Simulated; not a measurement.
Total energies of CH3BrF2Hf, SMILES `[CH3][Hf]([F])([F])[Br]`.

Z-matrix (Å, degrees):
```
C
Hf 1 2.190
H 1 1.096 2 111.0
H 1 1.096 2 111.0 3 -119.8
H 1 1.096 2 111.4 3 120.1
F 2 1.893 1 105.3 3 -179.0
F 2 1.893 1 105.3 3 -61.3
Br 2 2.505 1 107.1 3 59.9
```

The species carries charge 0 and has multiplicity 1. Correlated methods include outer-core shells of Br, Hf, which these sets cover unevenly. Scalar relativity is left out up to krypton. Hf: def2 effective core potential. Geometry: relaxed with PBE0-D4/def2-TZVP. Basis def2-TZVPP, the Gaussian-basis code of the program.

RPA on PBE orbitals: Hartree–Fock energy of these orbitals -2858.68469 Eh, correlation -1.92191 Eh (frozen core).

| functional | energy without D4 (Eh) | D4 term (kJ/mol) |
| --- | --- | --- |
| LDA (SPW92) | -2856.82450 | – |
| PBE | -2861.53493 | -14.7 |
| revPBE | -2861.89358 | -34.0 |
| BLYP | -2862.11772 | -30.0 |
| r2SCAN | -2862.05359 | -3.7 |
| B97M-V | -2861.62347 | – |
| PBE0 | -2861.59403 | -12.8 |
| B3LYP | -2862.19740 | -23.7 |
| r2SCANh | -2862.02105 | -4.0 |
| r2SCAN0 | -2861.97423 | -4.5 |
| HSE06 (plane-wave form) | -2861.58673 | -12.3 |
| BHLYP | -2861.93684 | -22.0 |
| CAM-B3LYP | -2862.16465 | -13.5 |
| LC-ωPBE | -2861.67957 | – |
| ωB97X-V | -2861.80811 | – |
| ωB97M-V | -2861.85252 | – |
| B2PLYP | -2861.52093 | – |
| PBE-QIDH | -2861.17845 | – |

B3LYP takes the VWN-RPA correlation (the form of Gaussian; ORCA's B3LYP/G). HSE06 is the plane-wave form, built on full-range PBE exchange. The double hybrids freeze the cores in their second-order part.

LC-ωPBE has ω = 0.4 bohr⁻¹.

Wall-clock times of runs on this molecule (8 atoms): LC-wPBE/def2-TZVPP single point, 2.7 s; PBE0-D4/def2-TZVPP single point, 3.2 s; B97M-V/def2-TZVPP single point, 8 s; wB97M-V/def2-TZVPP single point, 12 s; PBE0-D4/def2-TZVP relaxation, 43 s; PBE0-D4/def2-TZVP vibrational analysis, 2 min. They ran on 4 threads of AMD EPYC 7B13. The hosts were shared, and the program was a development build.
